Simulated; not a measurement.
Fr LVIII, configuration [Ar] 3d10 4s2.

Method: Dirac Kohn-Sham, PBE, spin-unpolarised, spherical densities, finite nucleus; Fermi nuclear charge, rms radius 5.6951 fm; computed with a radial shooting solver on a logarithmic mesh with Libxc functionals.

Energy parts (eV):
total: -589808.13
kinetic: 713710.29
electron-nucleus: -1393703.19
Hartree: 98426.02
exchange-correlation: -8241.25

Orbitals (lengths in bohr, moments of r in powers of bohr; <r^-3> diverges for s and p1/2):
| orbital | occ. | eigenvalue (eV) | <r^2> | <r^4> | <r^-3> |
|---|---|---|---|---|---|
| 1s1/2 | 2 | -104484.1 | 0.0003057 | 2.626e-07 | - |
| 2s1/2 | 2 | -21794.07 | 0.004525 | 0.00003625 | - |
| 2p1/2 | 2 | -21130.56 | 0.003148 | 0.00002099 | - |
| 2p3/2 | 4 | -18206.94 | 0.004308 | 0.00003635 | 29040 |
| 3s1/2 | 2 | -7696.871 | 0.02826 | 0.001196 | - |
| 3p1/2 | 2 | -7402.695 | 0.02540 | 0.001013 | - |
| 3p3/2 | 4 | -6708.873 | 0.03095 | 0.001475 | 7402 |
| 3d3/2 | 4 | -6245.722 | 0.02315 | 0.0009192 | 1314 |
| 3d5/2 | 6 | -6098.405 | 0.02462 | 0.001025 | 1044 |
| 4s1/2 | 2 | -3811.070 | 0.1080 | 0.01616 | - |

The highest occupied level is 4s1/2 at -3811.1 eV. Summed over all electrons, <r^2> = 0.7206 bohr^2, which gives a Langevin (diamagnetic) susceptibility term of -0.571 x 10^-6 cm^3/mol. The density falls to 0.001 e/bohr^3 at r = 0.75 bohr. For comparison, the ionisation energy in NIST's Atomic Spectra Database is 3828 eV (theoretical). In exact Kohn-Sham theory the highest level is minus the ionisation energy, but local and semilocal functionals leave it too shallow, through self-interaction and a potential that decays too fast; potentials with the right tail come closer.

Timing: the run behind this took 0.1 s (wall time) on one thread (processor not recorded).
